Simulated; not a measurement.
Results of a calculation; reference values are marked as such.
The francium ion Fr83+, 4 electrons, occupied as [He] 2s2. Code: a radial shooting solver on a logarithmic mesh with Libxc functionals. Model: scalar-relativistic Kohn-Sham, PBEsol, spin-polarised, spherical densities, finite nucleus; Fermi nuclear charge, rms radius 5.6951 fm.

Normalised radial functions P(r) = r R(r), r in bohr:

```
   r/bohr * 1s, o 2s, + 2p (the largest magnitude, 7.2, reaches the edge; | marks zero, & curves that meet)
0.0006368                             +  o   *
0.0008425                             +  o     *
 0.001115                             +   o      *
 0.001475                             +    o       *
 0.001936                             +     o        *
 0.002562                             |+     o          *
 0.003389                             |+      o            *
 0.004485                             |+      o              *
 0.005934                             | +      o                *
 0.007851                             |  +    o                  *
  0.01039                             |    + o                   *
  0.01374                             |   o  +                 *
  0.01819                             o        +           *
  0.02406                        o    |           +   *
  0.03184                  o          |         *    +
  0.04212              o              |    *          +
  0.05574             o               | *            +
  0.07375                o            |*         +
  0.09758                     o       *      +
   0.1291                          o  *  +
   0.1708                            o*+
```

1s: eigenvalue -112485 eV, 0 radial nodes, <r> = 0.0148 bohr, 90 % of the charge inside 0.0272 bohr. 2s: eigenvalue -28179 eV, 1 radial node at r = 0.0182 bohr, <r> = 0.0600 bohr, 90 % of the charge inside 0.0930 bohr. 2p (empty): eigenvalue -25493 eV, 0 radial nodes, <r> = 0.0544 bohr, 90 % of the charge inside 0.0883 bohr.

Timing: the calculation behind this took 0.06 s of wall time on one thread (processor not recorded).
